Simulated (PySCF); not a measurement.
# Multinuclear NMR of C6H6BrN

Molfile (atoms numbered from 1):
```
C6H6BrN
     RDKit          3D

 14 14  0  0  0  0  0  0  0  0999 V2000
    2.1682   -0.1596   -0.6837 N   0  0  0  0  0  0  0  0  0  0  0  0
    0.8607   -0.0917   -0.2661 C   0  0  0  0  0  0  0  0  0  0  0  0
    0.2652   -1.1602    0.4136 C   0  0  0  0  0  0  0  0  0  0  0  0
   -1.0301   -1.0809    0.8863 C   0  0  0  0  0  0  0  0  0  0  0  0
   -1.7821    0.0704    0.6972 C   0  0  0  0  0  0  0  0  0  0  0  0
   -1.2168    1.1407    0.0243 C   0  0  0  0  0  0  0  0  0  0  0  0
    0.0810    1.0557   -0.4467 C   0  0  0  0  0  0  0  0  0  0  0  0
    0.8193    2.5332   -1.3740 Br  0  0  0  0  0  0  0  0  0  0  0  0
    2.4390    0.4985   -1.3965 H   0  0  0  0  0  0  0  0  0  0  0  0
    2.5423   -1.0842   -0.8107 H   0  0  0  0  0  0  0  0  0  0  0  0
    0.8472   -2.0623    0.5715 H   0  0  0  0  0  0  0  0  0  0  0  0
   -1.4566   -1.9293    1.4085 H   0  0  0  0  0  0  0  0  0  0  0  0
   -2.7979    0.1376    1.0656 H   0  0  0  0  0  0  0  0  0  0  0  0
   -1.7808    2.0499   -0.1422 H   0  0  0  0  0  0  0  0  0  0  0  0
  1  2  1  0
  2  3  2  0
  3  4  1  0
  4  5  2  0
  5  6  1  0
  6  7  2  0
  7  8  1  0
  7  2  1  0
  1  9  1  0
  1 10  1  0
  3 11  1  0
  4 12  1  0
  5 13  1  0
  6 14  1  0
M  END
```

Non-relativistic, one averaged value for each set of equivalent atoms, isolated molecule, a single conformation. Coordinates at the PBE0-D3(BJ)/def2-TZVP level; B97-2/pcSseg-2 with gauge-including orbitals; PySCF 2.14.0 with density-fitted response routines.

Predict the 15N NMR data.

Results:


| atoms | environment | σ (ppm) | δ (ppm) |
| --- | --- | --- | --- |
| N1 | aniline-type nitrogen | 185.8 | -320.7 |

Shieldings were converted by a linear fit to measured shifts: 15N: δ = -149.73 − 0.920σ (rms 6.4 ppm, 44 shifts vs CH3NO2, solution or neat liquid). Occasional misses reach two or three times the rms, and more in compound classes unlike the fitted ones.

On a 500 MHz spectrometer 15N resonates near 50.7 MHz, so 1 ppm is 50.7 Hz.

Relativistic effects, spin–orbit coupling among them, are left out; they matter for Br and for the light atoms bonded to it.

Time and hardware: the B97-2/pcSseg-2 NMR shielding run behind this (14 atoms in its input) needed 4.1 min (wall time) on 2 threads of Intel Xeon at 2.5 GHz, with a peak memory of 2.8 GiB. The host was shared, so the time is rough.
